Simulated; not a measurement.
All-electron atom: the einsteinium ion Es+ in [Rn] 5f11 7s1.

Method: Dirac Kohn-Sham, Slater X-alpha with alpha = 0.757, spin-unpolarised, spherical densities, finite nucleus; open shells are shared between the two j in proportion to 2j + 1; Fermi nuclear charge, rms radius 5.85 fm (estimated from 0.836 A^(1/3) + 0.57 fm); computed with a radial shooting solver on a logarithmic mesh with Libxc functionals.

Energy parts (hartree):
part                   energy
total             -34013.0760
kinetic            43463.3769
electron-nucleus  -89434.0131
Hartree            12552.1266
exchange            -594.5665

Orbitals (lengths in bohr, moments of r in powers of bohr; <r^-3> diverges for s and p1/2; r(90%) holds 90 % of the orbital's charge):
| orbital | occ. | eigenvalue (hartree) | <r^2> | <1/r> | <r^-3> | r(90%) |
|---|---|---|---|---|---|---|
| 1s1/2 | 2 | -5095.586 | 0.0002116 | 140.5 | - | 0.0228 |
| 2s1/2 | 2 | -980.3355 | 0.003074 | 36.19 | - | 0.0801 |
| 2p1/2 | 2 | -949.7502 | 0.002074 | 36.26 | - | 0.0688 |
| 2p3/2 | 4 | -745.4803 | 0.003229 | 24.84 | 46370 | 0.0837 |
| 3s1/2 | 2 | -253.5234 | 0.01994 | 13.05 | - | 0.195 |
| 3p1/2 | 2 | -239.1203 | 0.01773 | 12.99 | - | 0.186 |
| 3p3/2 | 4 | -191.1221 | 0.02375 | 9.949 | 11890 | 0.214 |
| 3d3/2 | 4 | -168.1993 | 0.01764 | 9.857 | 2135 | 0.191 |
| 3d5/2 | 6 | -158.8877 | 0.01922 | 9.294 | 1568 | 0.198 |
| 4s1/2 | 2 | -67.47170 | 0.09101 | 5.606 | - | 0.406 |
| 4p1/2 | 2 | -60.74574 | 0.08971 | 5.505 | - | 0.407 |
| 4p3/2 | 4 | -47.75023 | 0.1156 | 4.461 | 3272 | 0.460 |
| 4d3/2 | 4 | -37.04286 | 0.1126 | 4.291 | 561.0 | 0.462 |
| 4d5/2 | 6 | -34.71792 | 0.1205 | 4.092 | 399.5 | 0.478 |
| 4f5/2 | 6 | -20.58426 | 0.1094 | 3.854 | 103.3 | 0.471 |
| 4f7/2 | 8 | -19.94074 | 0.1130 | 3.779 | 95.67 | 0.479 |
| 5s1/2 | 2 | -15.62588 | 0.3728 | 2.546 | - | 0.814 |
| 5p1/2 | 2 | -12.84680 | 0.3972 | 2.437 | - | 0.845 |
| 5p3/2 | 4 | -9.48906 | 0.5129 | 2.036 | 839.8 | 0.961 |
| 5d3/2 | 4 | -5.40025 | 0.6224 | 1.817 | 123.0 | 1.07 |
| 5d5/2 | 6 | -4.90144 | 0.6705 | 1.737 | 85.82 | 1.12 |
| 5f5/2 | 4.71429 | -0.46738 | 1.553 | 1.206 | 11.49 | 1.80 |
| 5f7/2 | 6.28571 | -0.39980 | 1.696 | 1.165 | 10.21 | 1.89 |
| 6s1/2 | 2 | -2.38345 | 1.822 | 1.057 | - | 1.82 |
| 6p1/2 | 2 | -1.55836 | 2.282 | 0.9360 | - | 2.06 |
| 6p3/2 | 4 | -1.04333 | 3.283 | 0.7579 | 118.2 | 2.48 |
| 7s1/2 | 1 | -0.34282 | 13.78 | 0.3576 | - | 5.09 |

The highest occupied level is 7s1/2 at -9.329 eV. For comparison, the ionisation energy in NIST's Atomic Spectra Database is 12.2 eV (semi-empirical). In exact Kohn-Sham theory the highest level is minus the ionisation energy, but local and semilocal functionals leave it too shallow, through self-interaction and a potential that decays too fast; potentials with the right tail come closer.

Beside tabulated values, note that spin-unpolarised runs miss the spin-polarisation part of the exchange energy of open shells.

Time and hardware: the run behind this took 0.15 s of wall time on one thread (processor not recorded).
